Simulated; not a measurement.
```yaml
crystal:
  periodic: [false, false, false]
  atoms:
    - {symbol: C, position_ang: [-1.027573, 1.141265, -1.278369]}
    - {symbol: Al, position_ang: [-0.356831, 0.543695, 0.503813]}
    - {symbol: C, position_ang: [1.530804, 0.913182, 1.037958]}
    - {symbol: P, position_ang: [-0.150200, -1.979742, -0.038112]}
    - {symbol: H, position_ang: [-1.941870, 0.649611, -1.567512]}
    - {symbol: H, position_ang: [-1.243737, 2.241624, -1.208958]}
    - {symbol: H, position_ang: [-0.293959, 1.026340, -2.074699]}
    - {symbol: H, position_ang: [-1.482263, 0.213175, 1.658358]}
    - {symbol: H, position_ang: [1.549630, 1.977686, 1.325632]}
    - {symbol: H, position_ang: [1.798359, 0.270486, 1.843903]}
    - {symbol: H, position_ang: [2.206132, 0.826718, 0.205215]}
    - {symbol: H, position_ang: [0.234673, -2.815454, 0.937053]}
    - {symbol: H, position_ang: [0.705325, -2.369425, -1.064423]}
    - {symbol: H, position_ang: [-1.294925, -2.671368, -0.485562]}
basis:
  gaussian: {orbitals: cc-pVDZ}
total_charge: 1
magnetization: {spin_polarized: true, initial_magnetization: 2}
hamiltonian: {xc: {name: PBE}, dispersion: d4}
output: {forces: true}
```

```sh
$ dft run in.yaml --threads 4 --pin off --events-out ev --progress --plain --max-ram 10444MiB
```

Output, abridged:

```
Error: a molecule whose nuclei and cores have a total charge of 50 cannot have a net charge of 1 together with 2 unpaired electrons
```

**Question.** Something in this input is off. What?

**Answer.** The number of unpaired electrons doesn't fit the electron count. The input was rejected before any iteration.
